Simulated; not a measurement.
The numbers below are computed, except where a source is named.
Task: Spin polarisation of the 4d8 shell in Ag3+. Start: [Kr] 4d(up 4, down 4); electrons of 4d are moved from spin down to spin up, other shells keep equal spins. Level of theory: scalar-relativistic Kohn-Sham, PBEsol, spin-polarised, spherical densities, finite nucleus; Fermi nuclear charge, rms radius of each element as measured or else 0.836 A^(1/3) + 0.57 fm (a radial shooting solver on a logarithmic mesh with Libxc functionals). Estimate the energy gained and the exchange splitting at a moment of 2 Bohr magnetons.

Result: At moment 2 the spin-polarisation energy is -0.785 eV and the 4d exchange splitting 1.573 eV, that is 0.787 eV per Bohr magneton; E = -I m^2/4 would give I = 0.785 eV.

Time and hardware: two timed runs behind this took 0.23 s of wall time each, on one thread (processor not recorded).
